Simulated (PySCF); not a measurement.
ethylene glycol cation (C₂H₆O₂), SMILES OCCO (connectivity only; charge and spin as stated), charge +1, multiplicity 2. Atoms are numbered in the order given.

```xyz
10

O      1.2196    -0.3135     0.4727
C      0.6502     0.6686    -0.3290
C     -0.8330     0.3462    -0.4236
O     -1.2121    -0.7602     0.2878
H      2.1890    -0.2042     0.5875
H      0.8067     1.7020     0.0876
H      1.1208     0.7152    -1.3490
H     -1.4973     1.2116    -0.1221
H     -1.1855     0.2215    -1.4935
H     -0.3968    -1.1457     0.7219
```
Charge +1, spin multiplicity 2.

Coordinates come from a PBE-D3(BJ)/def2-SVP optimisation. The geometry has at least one imaginary mode, so it is a saddle point at that level. The spin state was assumed, not searched. The values are those of a single conformer.

These are TDA-PBE/def2-SVPD in PySCF values and carry that method's errors.

Vertical excitations. 

Computed UV-visible absorptions:
```
state    energy (eV)  λ (nm)      f                              main pairs
-------  -----------  ------  -----  --------------------------------------
root 1          2.49     497  0.000                     β HOMO−1→LUMO 100 %
root 2          2.77     448  0.152                        β HOMO→LUMO 94 %
root 3          3.13     396  0.001                     β HOMO−2→LUMO 100 %
root 4          4.81     258  0.099                      β HOMO−3→LUMO 94 %
root 5          5.08     244  0.003                      β HOMO−4→LUMO 99 %
root 6          6.45     192  0.008                      β HOMO−5→LUMO 95 %
root 7          6.95     178  0.007                      β HOMO−6→LUMO 97 %
root 8          7.24     171  0.000     α HOMO→LUMO 94 %, β HOMO→LUMO+1 5 %
root 9          7.58     164  0.002  β HOMO→LUMO+1 79 %, β HOMO−7→LUMO 14 %
root 10         7.64     162  0.004                      β HOMO−7→LUMO 83 %
```
Unrestricted roots are not spin-pure.
